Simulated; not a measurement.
Input (CCSD(T)/aug-cc-pVDZ):

Input:
```yaml
crystal:
  periodic: [false, false, false]
  atoms:
    - {symbol: B, position_ang: [-0.14391952, 0.24558541, 0.99692213]}
    - {symbol: H, position_ang: [-1.16444010, 0.80843845, 1.34604754]}
    - {symbol: H, position_ang: [0.81272525, 0.38970229, 1.73463174]}
    - {symbol: C, position_ang: [-0.10267751, -0.68821178, -0.21917708]}
    - {symbol: C, position_ang: [0.26598418, 0.35042240, -0.97574782]}
    - {symbol: H, position_ang: [-0.25342981, -1.70900012, -0.55212619]}
    - {symbol: H, position_ang: [0.34490222, 1.30966859, -0.34361437]}
basis:
  gaussian:
    orbitals: aug-cc-pVDZ
total_charge: -1
magnetization: {spin_polarized: false}
correlation: {method: ccsd_t, electrons: outside_noble_gas}
output: {forces: true}
```

End of the output:

```
integrals: 0.15 GiB planned
1042 factors; integrals over basis functions are off by at most 7.5e-4 eV
mean field: 0.25 GiB planned
mean field evaluation 1: about -2791.2542 eV, gradient 1.8e1 eV
mean field evaluation 2: about -2791.2542 eV, gradient 1.8e1 eV
mean field evaluation 4: about -2792.7224 eV, gradient 2.4e0 eV
mean field evaluation 8: about -2792.7539 eV, gradient 2.5e-3 eV
mean field evaluation 16: about -2792.7528 eV, gradient 2.8e-1 eV
mean field -2792.75385238 eV, -102.6318110783 hartree, gradient 2.2e-6 eV, S^2 0.000000; 0 other end points of the search recorded, 0 dependent functions left out
3 core orbitals not correlated
reference -2792.75385238 eV, -102.6318110783 hartree; 8, 8 occupied and 94, 94 virtual orbitals, 1042 factors
densities: 0.69 GiB planned
second order -10.75954688 eV of doubles, -0.00000000 eV of singles
coupled cluster: 0.45 GiB planned
cycle   1  -11.13594488 eV  change   -3.8e-1 eV  update   1.0e-1
cycle   2  -11.50286273 eV  change   -3.7e-1 eV  update   3.3e-2
cycle   3  -11.60858648 eV  change   -1.1e-1 eV  update   2.2e-2
cycle   4  -11.60506089 eV  change    3.5e-3 eV  update   8.7e-3
cycle   5  -11.60258604 eV  change    2.5e-3 eV  update   5.0e-3
cycle   6  -11.60327346 eV  change   -6.9e-4 eV  update   1.9e-3
cycle   7  -11.60286322 eV  change    4.1e-4 eV  update   9.1e-4
cycle   8  -11.60270831 eV  change    1.5e-4 eV  update   3.6e-4
cycle   9  -11.60279025 eV  change   -8.2e-5 eV  update   1.6e-4
cycle  10  -11.60279217 eV  change   -1.9e-6 eV  update   6.5e-5
cycle  11  -11.60275937 eV  change    3.3e-5 eV  update   2.8e-5
cycle  12  -11.60277990 eV  change   -2.1e-5 eV  update   1.2e-5
cycle  13  -11.60278357 eV  change   -3.7e-6 eV  update   4.8e-6
perturbative correction -0.55628098 eV, -0.0204429488 hartree
the calculation of the forces begins
Total energy: -2804.91291693 eV, -103.0786484589 hartree
Atom 0 at    -0.143920     0.245585     0.996922 Å, force    -0.014119     0.216985     0.305661 eV/Å
Atom 1 at    -1.164440     0.808438     1.346048 Å, force    -0.309938     0.186298     0.070839 eV/Å
Atom 2 at     0.812725     0.389702     1.734632 Å, force     0.309309     0.055150     0.192544 eV/Å
Atom 3 at    -0.102678    -0.688212    -0.219177 Å, force    -0.435923    -1.504503     0.596788 eV/Å
Atom 4 at     0.265984     0.350422    -0.975748 Å, force     0.486917     1.158914    -1.228653 eV/Å
Atom 5 at    -0.253430    -1.709000    -0.552126 Å, force    -0.065843    -0.447836    -0.147566 eV/Å
Atom 6 at     0.344902     1.309669    -0.343614 Å, force     0.029598     0.334991     0.210387 eV/Å
Dipole moment:    -0.086409    -0.266050     0.152968 e Å
```

It need not be the lowest isomer of its formula. Whether it binds its extra electron was not tested at this geometry.
